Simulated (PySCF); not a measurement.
Z-matrix (Å, degrees):
```
N
H 1 1.0183
Si 1 1.6398 2 116.55
H 3 1.4627 1 117.74 2 -179.97
H 3 1.4649 4 122.94 1 -180.00
Si 1 1.8218 2 114.55 3 -179.97
H 6 1.4696 1 106.10 2 60.37
H 6 1.4696 7 113.49 1 116.11
H 6 1.4723 7 113.53 8 131.60
```
Charge +1, spin multiplicity 1.

Problem. Predict the LUMO, total energy, HOMO–LUMO gap and HOMO from B3LYP-D3(BJ)/def2-TZVP (PySCF 2.14.0).

Solution. 
- LUMO: -8.02 eV
- total energy: -637.1932 Ha
- HOMO–LUMO gap: 5.64 eV
- HOMO: -13.66 eV
